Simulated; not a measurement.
Reaction (cleavage of the B–Si bond): `FB(F)[SiH3]` + `CCO` → `CCOB(F)F` + SiH₄

Program: an electronic-structure code. Geometries: PBE0-D4/def2-TZVP. ΔE: electronic, gas phase. CCSD(T)/CBS is the MP2 limit (def2-TZVPP, def2-QZVPP) plus CCSD(T) − MP2 in def2-TZVPP, frozen cores. This one scheme is used for every species. DFT in def2-TZVPP. B3LYP here is the variant with VWN-RPA as its local correlation; programs differ in this. HSE06 is defined as in plane-wave codes. Each species was taken in one conformer, which may not be the lowest.

```
             level  ΔE (kcal/mol)  difference from CCSD(T)/CBS
       LDA (SPW92)          -36.6                          0.9
            PBE-D4          -33.9                          3.6
         revPBE-D4          -33.9                          3.6
           BLYP-D4          -36.6                          0.9
         r2SCAN-D4          -37.9                         -0.4
            B97M-V          -38.9                         -1.4
           PBE0-D4          -35.9                          1.6
          B3LYP-D4          -38.1                         -0.6
        r2SCAN0-D4          -38.9                         -1.4
          BHLYP-D4          -40.4                         -2.9
      CAM-B3LYP-D4          -39.3                         -1.8
           ωB97X-V          -37.1                          0.4
            B2PLYP          -38.4                         -0.9
          PBE-QIDH          -38.0                         -0.5
               PBE          -33.4                          4.1
            revPBE          -32.3                          5.2
              BLYP          -35.7                          1.8
            r2SCAN          -37.8                         -0.3
              PBE0          -35.5                          2.0
           r2SCANh          -38.2                         -0.7
           r2SCAN0          -38.7                         -1.2
             HSE06          -35.5                          2.0
             BHLYP          -40.1                         -2.6
         CAM-B3LYP          -38.9                         -1.4
           LC-ωPBE          -36.1                          1.4
RPA@PBE/def2-TZVPP          -37.6                         -0.1
       HF/def2-SVP          -46.2                         -8.7
     CCSD/def2-SVP          -44.0                         -6.5
  CCSD(T)/def2-SVP          -43.7                         -6.2
     HF/def2-TZVPP          -42.5                         -5.0
    MP2/def2-TZVPP          -39.3                         -1.8
SCS-MP2/def2-TZVPP          -39.4                         -1.9
   CCSD/def2-TZVPP          -38.8                         -1.3
CCSD(T)/def2-TZVPP          -38.3                         -0.8
     HF/def2-QZVPP          -42.6                         -5.1
    MP2/def2-QZVPP          -38.9                         -1.4
SCS-MP2/def2-QZVPP          -39.1                         -1.6
      HF/CBS(def2)          -42.6                         -5.1
     MP2/CBS(def2)          -38.5                         -1.0
    CCSD/CBS(def2)          -38.0                         -0.5
       CCSD(T)/CBS          -37.5                            0
```

Largest T1 diagnostic among the species: 0.014.

At CCSD(T), def2-SVP lies −6.2 kcal/mol from the extrapolated value and def2-TZVPP −0.8 kcal/mol. In def2-TZVPP, CCSD(T) changes the Hartree–Fock value by +4.3 kcal/mol (the triples alone add +0.5 kcal/mol) and MP2 changes it by +3.2 kcal/mol. Leaving LDA and LC-ωPBE aside and taking each functional with its dispersion term where it has one, the values spread over 6.6 kcal/mol, from BHLYP-D4 to PBE-D4. LDA lies −3.2 kcal/mol from PBE without D4.

CCSD(T)/CBS has its own doubt, a few kJ/mol and more with outer-core shells, so smaller differences from it don't rank the levels.

Wall-clock times of runs on species here (5 to 11 atoms): BLYP-D4/def2-TZVPP single point (4 runs), 0.5 to 3.2 s each; PBE-D4/def2-TZVPP single point (4 runs), 0.6 to 4 s each; B3LYP-D4/def2-TZVPP single point (4 runs), 0.65 to 7 s each; r2SCAN0-D4/def2-TZVPP single point (4 runs), 1.1 to 8 s each; PBE0-D4/def2-TZVP relaxation (4 runs), 2 to 57 s each; PBE0-D4/def2-TZVP vibrational analysis (4 runs), 9 s to 4.2 min each. They ran on 2 to 4 threads of Arm Neoverse N1 (where recorded). Some hosts were shared, so the times are rough. The program was a development build.
